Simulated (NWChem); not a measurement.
Species: AlH4O3Cl; SMILES of its parts O.[OH][Al]([OH])[Cl]

```xyz
9

Al     0.0410    -0.2333    -0.1959
Cl     0.2076     1.8904    -0.1741
O      1.4908    -1.1792    -0.0216
H      2.3587    -0.8964    -0.3432
O     -1.3177    -0.9522    -1.0077
H     -1.7318    -0.5759    -1.7974
O     -0.6107    -1.0009     1.5090
H      0.1292    -1.6347     1.6586
H     -1.3645    -1.5262     1.1539
```
Atoms are numbered in this order, from 1.

Computed with NWChem. Pople sets run with spherical d functions. The geometry was optimised at PBE-D3(BJ)/def2-SVP. Atomic charges in e: unrestrained fits to the electrostatic potential beside Mulliken populations; buried atoms are poorly determined by the fit.

Task: Estimate the computed values for Hartree-Fock/6-31G*. Quantities: ESP Al1; Mulliken Al1; ESP Cl2; Mulliken Cl2; ESP O3; Mulliken O3; ESP O5; Mulliken O5; ESP O7; Mulliken O7; relative RMS misfit of the potential (%).

Result: 
- ESP Al1: 1.22
- Mulliken Al1: 1.27
- ESP Cl2: -0.45
- Mulliken Cl2: -0.42
- ESP O3: -0.93
- Mulliken O3: -0.98
- ESP O5: -0.93
- Mulliken O5: -0.98
- ESP O7: -0.73
- Mulliken O7: -0.92
- relative RMS misfit of the potential (%): 18
